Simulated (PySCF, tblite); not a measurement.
Isomers of C8H11P. Method: GFN2-xTB as coded in tblite; computed harmonic values from a numerical Hessian at the method's own geometry, unscaled. This tight-binding method is rough: wavenumbers can miss measured ones by several per cent, in bad cases by 10 to 20. Modes of hydrogen on phosphorus can be 10 to 20 % off. One conformer each.

Electronic energies: PBE0/pcSseg-1 single points on the GFN2-xTB geometries (PySCF, gas phase).

| SMILES | electronic energy, lowest = 0 (kcal/mol) |
| --- | --- |
| CPc1ccccc1C | 0.0 |
| C=CCP(C#CC)C=C | 73.1 |
| CCc1ccc(C)cp1 | 1.2 |
| C1=CP(C2CC2)C=CC1 | 42.1 |
| CC(C)c1ccccp1 | 3.8 |

How do GFN2-xTB zero-point energies change the relative energies?

```csv
SMILES,ZPE (kcal/mol),of it from modes above 1550 cm⁻¹,electronic (kcal/mol),"with ZPE, lowest = 0 (kcal/mol)",lowest mode (cm⁻¹),rings
CPc1ccccc1C,101.0,51.1,0.0,0.0,51,1
CCc1ccc(C)cp1,103.3,49.7,1.2,3.5,27,1
CC(C)c1ccccp1,103.6,49.8,3.8,6.4,28,1
C1=CP(C2CC2)C=CC1,102.3,52.4,42.1,43.4,37,2
C=CCP(C#CC)C=C,98.8,55.8,73.1,70.9,28,0
```

The zero-point energies span 4.8 kcal/mol, from `C=CCP(C#CC)C=C` to `CC(C)c1ccccp1`. The order is unchanged.

And how do the electronic energies of GFN2-xTB itself compare?

`CPc1ccccc1C` 0.0; `CCc1ccc(C)cp1` 3.9; `CC(C)c1ccccp1` 6.3; `C1=CP(C2CC2)C=CC1` 39.4; `C=CCP(C#CC)C=C` 76.9 kcal/mol, lowest = 0. Against the energies above, taken from the same isomer `CPc1ccccc1C`, the largest difference is 3.8 kcal/mol.

What do entropy and thermal enthalpy add at 298.15 K and 1 bar (rigid rotor, harmonic oscillator, one conformer each)?

| SMILES | point group | symmetry number | S (cal/(mol K)) | H − H(0) (kcal/mol) | ZPE + H − H(0) − TS (kcal/mol) |
| --- | --- | --- | --- | --- | --- |
| CPc1ccccc1C | C1 | 1 | 97.6 | 6.80 | 78.7 |
| CCc1ccc(C)cp1 | C1 | 1 | 100.3 | 6.86 | 80.2 |
| C1=CP(C2CC2)C=CC1 | Cs | 1 | 96.1 | 6.45 | 80.1 |
| C=CCP(C#CC)C=C | C1 | 1 | 113.3 | 8.40 | 73.5 |

Not tabulated: `CC(C)c1ccccp1` (point group not settled).

Wall-clock times with 20 atoms in the input, where recorded: PBE0/pcSseg-1 NMR shielding in PySCF (5 runs), 29 to 89 s each. They ran on one thread of various Arm Neoverse and Intel Xeon processors (where recorded). Some hosts were shared, so the times are rough.
